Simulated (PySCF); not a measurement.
# Zr(C5H4SH)Cl3: computed shieldings and shifts

Zr(C5H4SH)Cl3, C5H5Cl3SZr, point group C1.

Cartesian coordinates in Å; atom numbers follow the order of the lines, from 1:
```xyz
15

Zr    0.0825    0.2461   -1.3756
C     0.0608   -0.9590    0.8135
S     0.4965   -2.6588    0.8420
C    -1.2596   -0.4870    0.5844
C    -1.2284    0.9293    0.6261
C     0.1050    1.3333    0.8666
C     0.9044    0.1705    0.9847
H     1.8107   -2.4724    0.5955
H    -2.1339   -1.1098    0.4016
H    -2.0802    1.5913    0.4734
H     0.4622    2.3604    0.9273
H     1.9776    0.1397    1.1647
Cl    2.2839   -0.4173   -1.9240
Cl   -0.1599    2.3970   -2.3113
Cl   -1.3543   -1.1393   -2.6249
```

GIAO calculations in PySCF 2.14.0 with density-fitted response routines on the PBE0-D3(BJ)/def2-SVP structure: isolated species, scalar relativity only through the core potential, equivalent atoms averaged; basis pcSseg-1 (def2-TZVP on Zr).

(1) Give the isotropic shieldings (ppm) with KT2, PBE0.

(2) And the chemical shifts, against references computed in the same way?

(3) Which part of the shielding of Cl13/Cl14/Cl15 depends on the functional?

## Answers

(1) 
```json
{"atoms": "Cl13/Cl14/Cl15", "environment": "chlorine bonded to Zr", "KT2": "451", "PBE0": "486"}
{"atoms": "S3", "environment": "sulfur bonded to C, H", "KT2": "513", "PBE0": "519"}
{"atoms": "C2", "environment": "carbon bonded to 2 C, S, Zr", "KT2": "63.3", "PBE0": "55.2"}
{"atoms": "C5/C6", "environment": "carbon bonded to 2 C, Zr, H", "KT2": "71.9", "PBE0": "63.9"}
{"atoms": "C4/C7", "environment": "carbon bonded to 2 C, Zr, H", "KT2": "73.7", "PBE0": "65.7"}
{"atoms": "H10/H11", "environment": "hydrogen on a carbon bonded to 2 C, Zr", "KT2": "24.90", "PBE0": "24.81"}
{"atoms": "H9/H12", "environment": "hydrogen on a carbon bonded to 2 C, Zr", "KT2": "24.96", "PBE0": "24.83"}
{"atoms": "H8", "environment": "hydrogen on a sulfur bonded to C", "KT2": "27.32", "PBE0": "27.38"}
{"atoms": "HOMO–LUMO gap (eV)", "environment": "–", "KT2": "3.12", "PBE0": "4.99"}
```

(2) 
```csv
atoms,"nucleus, reference",KT2,PBE0
Cl13/Cl14/Cl15,"³⁵Cl, HCl",491,457
S3,"³³S, CS2",6,-23
C2,"¹³C, TMS",120.0,129.2
C5/C6,"¹³C, TMS",111.3,120.5
C4/C7,"¹³C, TMS",109.5,118.7
H10/H11,"¹H, TMS",6.28,6.46
H9/H12,"¹H, TMS",6.22,6.44
H8,"¹H, TMS",3.86,3.89
```

(3) Diamagnetic: KT2 1151, PBE0 1149 ppm; paramagnetic: KT2 -700, PBE0 -663 ppm. The diamagnetic part, set mainly by inner electrons, hardly moves; the paramagnetic part goes with low-lying magnetically allowed excitations and carries the spread.

Zr is described by an effective core potential, so it has no shielding of its own here; spin–orbit effects on the atoms bonded to it, which can be large, are absent, and the values of these neighbours are rough. The averaged Cl atoms aren't alike in the static structure (σ from 401 to 493 ppm); the average presumes fast exchange among these sites.

Wall time of the runs with 15 atoms in the input: PBE0/pcSseg-1 Zr:def2-TZVP NMR shielding, 82 s; KT2/pcSseg-1 Zr:def2-TZVP NMR shielding, 86 s. They ran on one thread of Arm Neoverse V1. Each time covers all that its run computed. The hosts were shared, so the times are rough.
